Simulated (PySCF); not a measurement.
Job file and geometry (Å, from GFN2-xTB) of an NMR shielding run on SMILES [F][Ge@@H]1[BH]CC[CH2]1, C3H8BFGe, GIAO PBE0/pcSseg-1 NMR shielding, non-relativistic, gas phase in PySCF 2.14.0, density-fitted response routines; density fitting, a coarse starting grid and PySCF grid level 2 are the driver's defaults:

```
$ OMP_NUM_THREADS=1 python probes_run.py task.json out

{"job": {"kind": "nmr", "xc": "PBE0", "basis": "pcSseg-1"}, "charge": 0, "multiplicity": 1}
F     -0.945634     2.476072    -0.771931
Ge    -0.429278     1.468578     0.617519
B      1.439511     0.754146     0.224589
C      1.192429    -0.729644    -0.191099
C     -0.255845    -0.988481    -0.658200
C     -1.265772    -0.309946     0.269884
H     -1.056046     2.314570     1.722562
H      2.492075     1.240509     0.317815
H      1.898740    -1.148630    -0.911092
H      1.353303    -1.301397     0.735560
H     -0.367412    -0.572224    -1.662573
H     -0.444537    -2.062884    -0.724487
H     -1.361392    -0.872663     1.200037
H     -2.250821    -0.268479    -0.190750
```

**Question.** Write the output of this run.

**Answer.** 
```
coarse grid: 53216 points
cycle   1  E = -2319.9200188615  dE = -1.924e-01  |g| = 1.090e+00  |ddm| = 3.372e+00
cycle   2  E = -2319.7062385850  dE =  2.138e-01  |g| = 1.563e+00  |ddm| = 1.781e+00
cycle   3  E = -2320.0442742621  dE = -3.380e-01  |g| = 2.593e-01  |ddm| = 1.322e+00
cycle   4  E = -2320.0538639961  dE = -9.590e-03  |g| = 7.376e-02  |ddm| = 2.222e-01
cycle   5  E = -2320.0546421404  dE = -7.781e-04  |g| = 1.269e-02  |ddm| = 6.230e-02
cycle   6  E = -2320.0546827527  dE = -4.061e-05  |g| = 4.669e-03  |ddm| = 1.609e-02
cycle   7  E = -2320.0546872649  dE = -4.512e-06  |g| = 5.909e-04  |ddm| = 4.197e-03
final grid: 112456 points
cycle   8  E = -2320.0546635964  dE = -7.628e-08  |g| = 7.171e-04  |ddm| = 2.137e-03
cycle   9  E = -2320.0546635307  dE =  6.569e-08  |g| = 9.705e-04  |ddm| = 1.436e-03
cycle  10  E = -2320.0546636894  dE = -1.587e-07  |g| = 1.039e-04  |ddm| = 7.835e-04
cycle  11  E = -2320.0546636912  dE = -1.812e-09  |g| = 1.737e-05  |ddm| = 8.710e-05
cycle  12  E = -2320.0546636913  dE = -6.457e-11  |g| = 3.007e-06  |ddm| = 1.816e-05
converged SCF energy = -2320.0546636913

GIAO shielding tensors (ppm)
atom      isotropic    diamagn.    paramagn.     s11        s22        s33       span
  0 F      448.815     475.980     -27.165    398.110    450.618    497.718     99.608
  1 Ge    1241.259    2754.929   -1513.669   1008.449   1313.545   1401.784    393.336
  2 B       -9.586     190.856    -200.442   -111.888    -46.894    130.024    241.913
  3 C      138.409     252.408    -113.999    107.554    142.007    165.666     58.112
  4 C      160.740     247.233     -86.492    138.350    168.679    175.192     36.842
  5 C      163.356     251.912     -88.556    156.814    163.908    169.346     12.532
  6 H       25.174      27.445      -2.271     18.990     21.011     35.522     16.532
  7 H       21.290      28.729      -7.439     11.713     25.585     26.572     14.859
  8 H       28.456      29.453      -0.997     23.641     27.363     34.364     10.723
  9 H       30.860      30.100       0.760     24.984     29.195     38.400     13.415
 10 H       29.850      31.349      -1.498     24.919     28.208     36.423     11.503
 11 H       29.105      30.249      -1.144     23.163     27.906     36.247     13.084
 12 H       31.020      31.132      -0.112     25.310     29.191     38.557     13.247
 13 H       29.866      30.307      -0.441     25.479     27.669     36.448     10.969
```

Relativistic effects, spin–orbit coupling among them, are left out; they matter for Ge and for the light atoms bonded to it.

Size and cost of the density-fitted run: 166 basis functions, 40 s wall time on 1 thread of an Arm Neoverse N1, shared host; peak memory 0.77 GiB.
